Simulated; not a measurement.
Results of a calculation; reference values are marked as such.
Task: The mean radii <r> (bohr) of the occupied orbitals of an atom or ion are listed with their occupations. Level of theory: Dirac Kohn-Sham, exchange-only LDA, spin-unpolarised, spherical densities, finite nucleus; Fermi nuclear charge, rms radius of each element as measured or else 0.836 A^(1/3) + 0.57 fm (a radial shooting solver on a logarithmic mesh with Libxc functionals).

| orbital | occ. | <r> |
|---|---|---|
| 1s1/2 | 2 | 0.01412 |
| 2s1/2 | 2 | 0.05851 |
| 2p1/2 | 2 | 0.04747 |
| 2p3/2 | 4 | 0.05743 |
| 3s1/2 | 2 | 0.1522 |
| 3p1/2 | 2 | 0.1431 |
| 3p3/2 | 4 | 0.1611 |
| 3d3/2 | 4 | 0.1390 |
| 3d5/2 | 6 | 0.1444 |
| 4s1/2 | 2 | 0.3319 |
| 4p1/2 | 2 | 0.3304 |
| 4p3/2 | 4 | 0.3667 |
| 4d3/2 | 4 | 0.3645 |
| 4d5/2 | 6 | 0.3755 |
| 4f5/2 | 6 | 0.3677 |
| 4f7/2 | 8 | 0.3732 |
| 5s1/2 | 2 | 0.6980 |
| 5p1/2 | 2 | 0.7282 |
| 5p3/2 | 4 | 0.8078 |
| 5d3/2 | 4 | 0.9132 |
| 5d5/2 | 6 | 0.9417 |
| 6s1/2 | 2 | 1.521 |
| 6p1/2 | 2 | 1.680 |
| 6p3/2 | 4 | 1.872 |

Name the element and its charge. Open shells, if any, fill j = l - 1/2 first.

Result: Z = 90, thorium, charge +4: Th4+ in [Rn]. The 1s radius gives Z: for a bare nucleus <r> = (2 gamma + 1)/(2Z) with gamma = sqrt(1 - (Z/c)^2), 0.01393 bohr for Z = 90, and screening makes it slightly larger (0.01412 here). The occupations add up to 86, and the charge is Z minus that.

Run time: the run behind this took 0.16 s (wall time) on one thread (processor not recorded).
